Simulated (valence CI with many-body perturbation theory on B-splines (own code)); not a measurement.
**Valence orbitals of Es⁷⁷⁺**

Computed by relativistic CI+MBPT: four valence electrons over a frozen Dirac-Fock core [Ar], a basis of 7 s, 7 p, 8 d, 6 f, 4 g, 1 h functions for each j, with the one-electron correlation potential Σ1, the two-electron term Σ2, the three-electron term Σ3, Breit, model QED; selected CI, second order for the rest, scaled by the run's own slope (own B-spline code, finite nucleus).

No measured spectrum was set against this ion. As an estimate, large intervals hold to a few tenths of a per cent, small ones and those within an open d or f shell to about a per cent. Excitations out of the core, of the other parity, are not computed and may begin above about 359 eV (a cautious bound); beyond it only levels of the ground parity were kept, without lifetimes. Only levels of the ground parity were solved; by the run's estimate the other parity begins above the list, which can be wrong where configurations are misplaced.

These are the spectroscopic orbitals of the CI (the correlating ones are not listed), shaped by the core and the other valence electrons. h is the expectation value of the core's Dirac-Fock operator, without the valence repulsion; Σ1 is computed up to l = 3 at one energy for each symmetry, that of its lowest orbital but kept below the first core excitation, so for empty shells it is not the orbital's own correlation shift; Breit and QED include the response of the core.

```
Orbital  h (hartree)  Σ1 (cm⁻¹)  Breit (cm⁻¹)  QED (cm⁻¹)  ⟨r⟩ (bohr)
  4s1/2      -253.59      -9888         54322       43052      0.2444
  5s1/2      -155.47      -3741         25705       21050      0.3990
  6s1/2      -104.95      -1868         13904       11723      0.5926
  4p1/2      -248.44     -12150         86374        7286      0.2377
  5p1/2      -152.93      -4431         41770        3613      0.3940
  6p1/2      -103.52      -2201         22527        2027      0.5893
  4p3/2      -227.29     -10111         40772        8623      0.2618
  5p3/2      -142.56      -3977         20421        4382      0.4239
  6p3/2      -97.689      -2028         13320        2499      0.6254
  3d3/2      -404.99     -23910         96984       -4813      0.1147
  4d3/2      -220.82     -12381         37785       -1153      0.2434
  5d3/2      -139.42      -4853         18627        -466      0.4093
  3d5/2      -393.85     -18461         52628         646      0.1197
  4d5/2      -216.41     -10957         20626         832      0.2495
  5d5/2      -137.19      -4185         10145         511      0.4168
  4f5/2       -210.9     -30373          7547       -1474      0.2183
  5f5/2      -134.63     -11576          3321        -693      0.3880
  4f7/2      -209.17     -20694          1891        -443      0.2213
  5f7/2      -133.72      -7995          1056        -169      0.3915
  5g7/2      -132.23                      740        -247      0.3467
  5g9/2      -131.76                     43.6        22.6      0.3487
```

Among the shells of the start configuration 3d4, Σ1 is largest in size for 3d3/2, where it is 0.027 % of h.

Lowest root of each symmetry, sizes in configuration state functions:

```csv
J,Parity,Roots,Reference,Variational,Second order,Change by selected CI (cm⁻¹),Change by second order (cm⁻¹)
0,even,4,37,4262,6739,-15860,-1
1,even,3,93,10416,1620,-13324,-1
2,even,6,133,15997,1643,-15496,-1
3,even,4,136,16602,3033,-15531,-2
4,even,5,121,16796,2200,-14220,-1
5,even,2,88,13191,2648,-12287,-4
6,even,2,56,10484,1472,-12261,-2
```

Run time: the calculation behind this took 20 s on one thread of Intel Xeon at 2.3 GHz. The host was shared with other jobs, which can slow a run.
